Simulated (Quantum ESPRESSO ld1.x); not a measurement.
Values are calculated unless marked as measured or tabulated.
Np LIII, configuration [Kr] 4d5. Level of theory: Dirac Kohn-Sham, LDA (Slater exchange, Perdew-Zunger correlation), spin-unpolarised, spherical densities, point nucleus; open shells are shared between the two j in proportion to 2j + 1 (ld1.x of Quantum ESPRESSO 7.5).

Unscreened Slater integrals over Kohn-Sham orbitals (eV). Large and small components are both included. Empty in this configuration: 5p1/2, 5p3/2, 5s1/2.

integral          value
F0(5p3/2,5p3/2)  45.374
F2(5p3/2,5p3/2)  23.745
F0(5p3/2,5p1/2)  46.842
G2(5p3/2,5p1/2)  23.147
F0(5p3/2,5s1/2)  46.845
G1(5p3/2,5s1/2)  30.312
F0(5p3/2,4d5/2)  54.416
F2(5p3/2,4d5/2)  19.858
G1(5p3/2,4d5/2)  5.5190
G3(5p3/2,4d5/2)  5.6988
F0(5p3/2,4d3/2)  54.725
F2(5p3/2,4d3/2)  19.578
G1(5p3/2,4d3/2)  5.4954
G3(5p3/2,4d3/2)  5.6028
F0(5p1/2,5p1/2)  48.576
F0(5p1/2,5s1/2)  48.570
G1(5p1/2,5s1/2)  32.775
F0(5p1/2,4d5/2)  57.310
G3(5p1/2,4d5/2)  6.6506
F0(5p1/2,4d3/2)  57.657
G1(5p1/2,4d3/2)  6.2847
F0(5s1/2,5s1/2)  48.580
F0(5s1/2,4d5/2)  57.235
G2(5s1/2,4d5/2)  6.7946
F0(5s1/2,4d3/2)  57.569
G2(5s1/2,4d3/2)  6.5537
F0(4d5/2,4d5/2)  79.396
F2(4d5/2,4d5/2)  40.225
F4(4d5/2,4d5/2)  27.420
F0(4d5/2,4d3/2)  80.345
F2(4d5/2,4d3/2)  40.582
G2(4d5/2,4d3/2)  40.207
G4(4d5/2,4d3/2)  27.423
F0(4d3/2,4d3/2)  81.347
F2(4d3/2,4d3/2)  41.035

Run time: the run behind this needed 1.3 s (wall time) on one thread (processor not recorded).
